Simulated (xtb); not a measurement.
Input for xtb:
```
$ xtb mol.xyz --gfn 0 --etemp 1000 --json

# file mol.xyz
10

Si     1.49303295    -0.29467355     0.37775681
N      0.07177708    -0.11245754    -0.59500001
Si    -1.52266963     0.35803387    -0.10940318
H      2.60085977    -0.44841929    -0.56612732
H      1.61644865     0.91435503     1.18804151
H      1.41022821    -1.47096761     1.25316965
H      0.11743383    -0.57014488    -1.49085173
H     -2.18929653    -0.69189990     0.67169837
H     -2.25767966     0.60314487    -1.35098125
H     -1.38552039     1.56409001     0.70310006
```

Question: What does this run give for the total energy (a free energy at this electronic temperature), partial charges in atom order, HOMO-LUMO gap?

Answer: 
The total energy (a free energy at this electronic temperature) is -287.1916 eV and the partial charges in atom order is Si1 0.66, N2 -1.18, Si3 0.66, H4 -0.09, H5 -0.08, H6 -0.10, H7 0.41, H8 -0.10, H9 -0.09, H10 -0.08. The HOMO-LUMO gap comes out as 5.81 eV.
